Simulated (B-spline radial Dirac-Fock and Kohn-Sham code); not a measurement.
# Compton profile of Po⁺

System: polonium as Po⁺ in the configuration [Xe] 4f14 5d10 6s2 6p3.

The computed values come from a B-spline atomic structure program: the impulse approximation on Dirac-Fock densities. pz is in atomic units of momentum; subshell profiles are per electron, for a selection of subshells; open shells are spread over both j values by their weights.

```csv
pz,J total,J 2p3/2,J 3p3/2,J 6s1/2,J 6p3/2
0,10.65,0.0169,0.0425,0.842,0.669
0.1,10.59,0.0169,0.0425,0.815,0.669
0.2,10.41,0.0169,0.0425,0.738,0.661
0.3,10.10,0.0169,0.0425,0.628,0.633
0.4,9.675,0.0169,0.0425,0.502,0.576
0.5,9.176,0.0169,0.0425,0.379,0.494
0.6,8.656,0.0169,0.0425,0.272,0.398
0.8,7.734,0.0169,0.0425,0.128,0.217
1,7.079,0.0169,0.0425,0.0662,0.0988
1.2,6.627,0.0169,0.0425,0.0501,0.0427
1.4,6.257,0.0169,0.0425,0.0487,0.0228
1.6,5.892,0.0169,0.0425,0.0474,0.0183
1.8,5.512,0.0169,0.0425,0.0423,0.0180
2,5.124,0.0169,0.0424,0.0345,0.0176
2.5,4.229,0.0169,0.0423,0.0158,0.0125
3,3.565,0.0169,0.0420,0.00661,0.00646
4,2.832,0.0169,0.0411,0.00411,0.00157
5,2.404,0.0169,0.0395,0.00330,0.00123
7,1.661,0.0167,0.0338,0.000760,0.000689
10,0.9445,0.0163,0.0219,0.000422,0.000126
15,0.4661,0.0148,0.00677,9.72e-05,8.48e-05
20,0.2631,0.0123,0.00223,3.95e-05,2.31e-05
30,0.1032,0.00686,0.00171,1.90e-05,7.23e-06
40,0.04867,0.00326,0.00106,3.44e-06,5.22e-06
60,0.01571,0.000675,0.000232,1.21e-06,1.19e-06
100,0.003465,4.45e-05,1.42e-05,< 1e-6,< 1e-6
```

J(0) = 10.65. The 6s1/2 subshell gives the largest part, 16 %.

Mean momentum ⟨p⟩ by subshell (a.u.): 1s1/2 94.3, 2s1/2 33.6, 2p1/2 44.0, 2p3/2 37.2, 3s1/2 16.9, 3p1/2 20.1, 3p3/2 18.1, 3d3/2 21.7, 3d5/2 21.0, 4s1/2 8.85, 4p1/2 9.96, 4p3/2 9.10, 4d3/2 10.1, 4d5/2 9.87, 4f5/2 10.5, 4f7/2 10.3, 5s1/2 4.01, 5p1/2 4.27, 5p3/2 3.86, 5d3/2 3.68, 5d5/2 3.55, 6s1/2 1.39, 6p1/2 1.35, 6p3/2 1.18.
